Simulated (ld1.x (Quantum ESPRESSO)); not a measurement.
# Building the TM potential for Es (PBE, scalar-relativistic).

Es, norm-conserving Troullier–Martins (Kleinman–Bylander form), made with ld1.x (Quantum ESPRESSO) 7.5 (PBE, scalar-relativistic). Core [Xe] 4f14 5d10 5f10, reference 6s2 6p6 6d1 7s1.5 7p0.5. Waves: 6p (bound): rc 2.50 bohr; 6d (bound): rc 3.25 bohr; 6s (bound): rc 1.90 bohr. Local part: the s channel. Core correction: none.

Occupied shells without a wave of their own: 7p, 7s. They enter only through the test configuration that unscreens the potential.

All-electron outer shells of the reference configuration (PBE, scalar-relativistic, ld1.x):

```json
{"shell": "5d", "level (eV)": "-137.82", "outermost node (bohr)": "0.38", "outermost maximum (bohr)": "0.69"}
{"shell": "6s", "level (eV)": "-63.09", "outermost node (bohr)": "0.67", "outermost maximum (bohr)": "1.15"}
{"shell": "6p", "level (eV)": "-28.53", "outermost node (bohr)": "0.77", "outermost maximum (bohr)": "1.41"}
{"shell": "5f", "level (eV)": "-9.90", "outermost node (bohr)": "0.38", "outermost maximum (bohr)": "0.84"}
{"shell": "7s", "level (eV)": "-5.33", "outermost node (bohr)": "1.51", "outermost maximum (bohr)": "3.06"}
{"shell": "6d", "level (eV)": "-2.35", "outermost node (bohr)": "0.92", "outermost maximum (bohr)": "2.15"}
{"shell": "7p", "level (eV)": "-1.48", "outermost node (bohr)": "1.96", "outermost maximum (bohr)": "4.62"}
```

What the tests gave:

```
Cutoffs needed           : 45 Ry and 70 Ry (the cutoffs (Ry, on a coarse ladder) from which the occupation-weighted sum of valence levels, in a spherical-Bessel basis at the reference potential, stays within 10 and 1 mRy of its value at 400 Ry)
Ghost test               : no extra level below or beside the all-electron valence levels (p, d, s, f tested) (spherical-Bessel basis up to 400 Ry, 20 bohr box)
Largest excitation error : -2536 meV (all-electron minus pseudo) for 6s2 6p6 6d1 7s0 7p0, out of 7 test configurations
```

The potential misses its own reference levels by up to 1.1 eV, so it is not fit for use.

Generation and tests took about 3 s on one core of a shared server CPU.
